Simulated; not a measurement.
Consider the β-hydride elimination: `C[CH2][Ge][OH]` → `[OH][GeH]` + `C=C`.

Isolated molecules relaxed with PBE0-D4/def2-TZVP; ΔE leaves out vibrations. CCSD(T)/CBS is the MP2 limit (def2-TZVPP, def2-QZVPP) plus CCSD(T) − MP2 in def2-TZVPP, frozen cores. This one scheme is used for every species. DFT in def2-TZVPP. B3LYP here is the variant with VWN-RPA as its local correlation; programs differ in this. For Ge outer-core shells are correlated without core-valence functions, which leaves a few kJ/mol of doubt a bond. Scalar relativity is left out up to krypton. Each species was taken in one conformer, which may not be the lowest.

```json
{"level": "PBE0-D4", "ΔE (kJ/mol)": "155.1", "difference from CCSD(T)/CBS": "14.3"}
{"level": "BLYP", "ΔE (kJ/mol)": "102.0", "difference from CCSD(T)/CBS": "-38.8"}
{"level": "B3LYP", "ΔE (kJ/mol)": "115.9", "difference from CCSD(T)/CBS": "-24.9"}
{"level": "r2SCANh", "ΔE (kJ/mol)": "147.5", "difference from CCSD(T)/CBS": "6.7"}
{"level": "BHLYP", "ΔE (kJ/mol)": "126.0", "difference from CCSD(T)/CBS": "-14.8"}
{"level": "MP2/def2-SVP", "ΔE (kJ/mol)": "146.4", "difference from CCSD(T)/CBS": "5.6"}
{"level": "CCSD(T)/def2-TZVPP", "ΔE (kJ/mol)": "136.5", "difference from CCSD(T)/CBS": "-4.3"}
{"level": "MP2/def2-QZVPP", "ΔE (kJ/mol)": "153.1", "difference from CCSD(T)/CBS": "12.3"}
{"level": "SCS-MP2/def2-QZVPP", "ΔE (kJ/mol)": "137.3", "difference from CCSD(T)/CBS": "-3.5"}
{"level": "CCSD/CBS(def2)", "ΔE (kJ/mol)": "138.3", "difference from CCSD(T)/CBS": "-2.5"}
{"level": "CCSD(T)/CBS", "ΔE (kJ/mol)": "140.8", "difference from CCSD(T)/CBS": "0"}
```

Largest T1 diagnostic among the species: 0.016.

In def2-TZVPP, CCSD(T) changes the Hartree–Fock value by +36.0 kJ/mol (the triples alone add +2.5 kJ/mol) and MP2 changes it by +50.7 kJ/mol. From r2SCAN to r2SCAN0 (25 % exact exchange), in def2-TZVPP and without D4, ΔE moves by +5.9 kJ/mol. The D4 term adds +15.4 kJ/mol with B3LYP and +8.2 kJ/mol with PBE0; it sums over pairs of atoms, weighted by their polarisabilities, and B3LYP, whose exchange is more repulsive, gets the larger term.

CCSD(T)/CBS has its own doubt, a few kJ/mol and more with outer-core shells, so smaller differences from it don't rank the levels.

Wall times of runs on species here (4 to 10 atoms): PBE0-D4/def2-TZVPP single point (3 runs), 0.5 to 1.4 s each on 2 to 4 threads; CCSD(T)/def2-SVP single point (3 runs), 0.35 to 3 s each on 2 to 4 threads; CCSD(T)/def2-QZVPP single point (2 runs), 2 to 7 s each on one NVIDIA H100 GPU, with 2 threads; PBE0-D4/def2-TZVP relaxation (3 runs), 2.9 to 12 s each on 2 to 4 threads; MP2/def2-QZVPP single point, 12 s on 4 threads; PBE0-D4/def2-TZVP vibrational analysis (3 runs), 12 to 66 s each on 2 to 4 threads. They ran on AMD EPYC 7R13 or Intel Xeon 6975P-C. The hosts and some GPUs were shared, and the program was a development build.
